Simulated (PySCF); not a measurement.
# NMR parameters of cis-Si(SMe2)2Cl4

cis-Si(SMe2)2Cl4, C4H12Cl4S2Si.

Cartesian coordinates in Å; atom numbers follow the order of the lines, from 1:
```xyz
23

Si   -0.845    0.032   -0.840
S    -0.634   -0.056    1.719
C    -1.696   -1.416    2.236
C    -1.625    1.318    2.330
H    -2.647   -1.366    1.689
H    -1.854   -1.341    3.321
H    -1.177   -2.349    1.992
H    -2.579    1.352    1.786
H    -1.784    1.181    3.409
H    -1.061    2.239    2.145
Cl   -0.656    0.086   -2.950
S     1.712    0.006   -0.629
C     2.288    1.391   -1.627
C     2.269   -1.344   -1.683
H     1.747    1.403   -2.583
H     3.371    1.283   -1.781
H     2.074    2.310   -1.070
H     1.742   -1.297   -2.646
H     3.357   -1.258   -1.816
H     2.022   -2.281   -1.173
Cl   -2.957    0.051   -0.651
Cl   -0.584    2.152   -0.542
Cl   -0.626   -2.108   -0.658
```

GIAO calculations in PySCF 2.14 on the PBE0-D3(BJ)/def2-SVP structure: isolated species, non-relativistic, equivalent atoms averaged; basis pcSseg-1.

Task: Give the isotropic shieldings (ppm) with PBE0, wB97X-D.

Result: 
| atoms | environment | PBE0 | wB97X-D |
| --- | --- | --- | --- |
| Cl22/Cl23 | chlorine bonded to Si | 620 | 633 |
| Cl11/Cl21 | chlorine bonded to Si | 719 | 726 |
| S2/S12 | sulfur bonded to 2 C, Si | 472 | 478 |
| Si1 | silicon bonded to 4 Cl, 2 S | 464.4 | 466.8 |
| C3/C4/C13/C14 | carbon bonded to S, 3 H | 155.8 | 156.3 |
| H5/H6/H7/H8/H9/H10/H15/H16/H17/H18/H19/H20 | hydrogen on a carbon bonded to S | 28.92 | 29.05 |
| HOMO–LUMO gap (eV) | – | 6.14 | 9.63 |

Task: And the chemical shifts, against references computed in the same way?

Result: 
| atoms | nucleus, reference | PBE0 | wB97X-D |
| --- | --- | --- | --- |
| Cl22/Cl23 | ³⁵Cl, HCl | 323 | 306 |
| Cl11/Cl21 | ³⁵Cl, HCl | 224 | 213 |
| S2/S12 | ³³S, CS2 | 24 | 16 |
| Si1 | ²⁹Si, TMS | -112.4 | -113.9 |
| C3/C4/C13/C14 | ¹³C, TMS | 28.6 | 28.2 |
| H5/H6/H7/H8/H9/H10/H15/H16/H17/H18/H19/H20 | ¹H, TMS | 2.35 | 2.33 |

Task: Which part of the shielding of Cl22/Cl23 depends on the functional?

Result: Diamagnetic: PBE0 1151, wB97X-D 1151 ppm; paramagnetic: PBE0 -531, wB97X-D -518 ppm. The diamagnetic part, set mainly by inner electrons, hardly moves; the paramagnetic part goes with low-lying magnetically allowed excitations and carries the spread.

Wall time of the runs with 23 atoms in the input: PBE0/pcSseg-1 NMR shielding, 43 s; wB97X-D/pcSseg-1 NMR shielding, 44 s. They ran on 2 threads of AMD EPYC 9R45. This isn't a like-for-like benchmark. The hosts were shared with other jobs.
